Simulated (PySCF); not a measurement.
## A series of derivatives of B1CCCCC1

Parent skeleton `[BH:1]1[CH2:2][CH2:3][CH2:4][CH2:5][CH2:6]1`; one hydrogen on atom 3 is replaced by X. Hydrogens on one atom are averaged.

PySCF 2.14.0 with density-fitted response routines calculation with coordinates at the PBE0-D3(BJ)/def2-SVP level and PBE0/pcSseg-1 with gauge-including orbitals; non-relativistic, fast rotation and ring inversion assumed for equivalent nuclei, in vacuum, one conformer.

References, each an isolated molecule treated in the same way: ¹¹B vs BF3·OEt2; TMS for ¹³C and ¹H.

Parent (X = H): B1 87.2, C2 30.6, C3 25.4, C4 29.7, C5 25.4, C6 30.6, H(B1) 7.58, H(C2) 1.43, H(C3) 1.55 ppm. Effects are Δδ = δ(X) − δ(H), positive for deshielding.

Known members:
```csv
X,B1,C2,C3,C4,C5,C6,H(B1),H(C2),H(C3)
OiPr,+0.4,+6.9,+47.3,+7.5,-0.9,-0.5,+0.03,+0.26,+1.66
vinyl,-0.2,+7.2,+13.7,+0.9,-0.2,-0.1,+0.03,-0.07,+0.43
CH2SiH3,-0.1,+6.8,+9.8,+11.5,+0.4,-0.4,+0.00,-0.17,-0.21
NHSiH3,-0.3,+13.6,+28.5,+10.6,-0.3,-0.8,+0.00,+0.06,+0.92
```

Four more derivatives gave (Δδ, ppm):
```json
{"compound": "1", "B1": "+0.6", "C2": "+4.8", "C3": "+53.3", "C4": "+7.1", "C5": "-1.3", "C6": "-0.6", "H(B1)": "+0.02", "H(C2)": "+0.24", "H(C3)": "+1.46"}
{"compound": "2", "B1": "+0.8", "C2": "+4.8", "C3": "+19.1", "C4": "+6.0", "C5": "+1.1", "C6": "-1.3", "H(B1)": "+0.05", "H(C2)": "+0.27", "H(C3)": "+0.78"}
{"compound": "3", "B1": "-0.3", "C2": "+3.7", "C3": "+14.3", "C4": "+4.5", "C5": "+0.0", "C6": "-0.4", "H(B1)": "+0.02", "H(C2)": "+0.07", "H(C3)": "-0.12"}
{"compound": "4", "B1": "-3.6", "C2": "+0.6", "C3": "+12.6", "C4": "+3.8", "C5": "-0.4", "C6": "-1.1", "H(B1)": "+0.08", "H(C2)": "-0.02", "H(C3)": "+0.46"}
```

Question: Their substituents are BCl2, CH2Cl, OCH3, SCH3. Which is which?

Answer: 1: X = OCH3 (CO[C@H]1CBCCC1); 2: X = SCH3 (CS[C@@H]1CBCCC1); 3: X = CH2Cl (ClC[C@H]1CBCCC1); 4: X = BCl2 (ClB(Cl)[C@@H]1CBCCC1).

Run times: 9 timed runs behind this (PBE0/pcSseg-1 NMR shielding; inputs of 17 to 27 atoms) took 15 s to 2.3 min of wall time each (median 54 s), on one thread of various Arm Neoverse and Intel Xeon processors (where recorded). Some hosts were shared with other jobs.
